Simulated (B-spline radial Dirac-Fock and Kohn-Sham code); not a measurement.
**Core-hole lifetimes of Am²⁺**

System: Am²⁺, configuration [Rn] 5f7.

These are calculated numbers from an atomic code on a B-spline grid; the model is independent-particle radiative and Coulomb Auger rates from relativistic LDA hole-state orbitals, with Dirac-Fock energies.

Partial widths are in eV. Coster-Kronig decay leaves a hole in the same principal shell; its rates are the weakest part of the model, often 1.5 to 2.5 times too large and more for N holes. Holes without an open Auger channel, or with an unreliable SCF state, are not listed.

```csv
hole,radiative,Auger,Coster-Kronig,total,fluorescence yield,lifetime (fs)
K,103,2.17,0,105,0.979,0.00624
L1,2.90,2.29,11.5,16.7,0.173,0.0394
L2,4.97,3.13,2.54,10.6,0.467,0.0618
L3,4.16,4.75,0,8.91,0.467,0.0739
M1,0.141,1.72,18.0,19.9,0.00708,0.0331
M2,0.152,1.82,13.3,15.3,0.00991,0.0430
M3,0.170,2.61,8.54,11.3,0.0150,0.0582
M4,0.225,3.58,0.336,4.14,0.0543,0.159
M5,0.207,3.85,0,4.05,0.0512,0.162
N1,0.00861,0.491,14.5,15.0,0.000574,0.0438
N2,0.0106,0.531,12.2,12.8,0.000831,0.0516
N3,0.00736,0.604,8.37,8.98,0.000820,0.0733
N4,0.00505,0.727,5.79,6.52,0.000775,0.101
N5,0.00389,0.831,5.38,6.21,0.000626,0.106
N6,0.000163,0.448,0,0.448,0.000365,1.47
N7,0.000147,0.503,0,0.503,0.000292,1.31
```
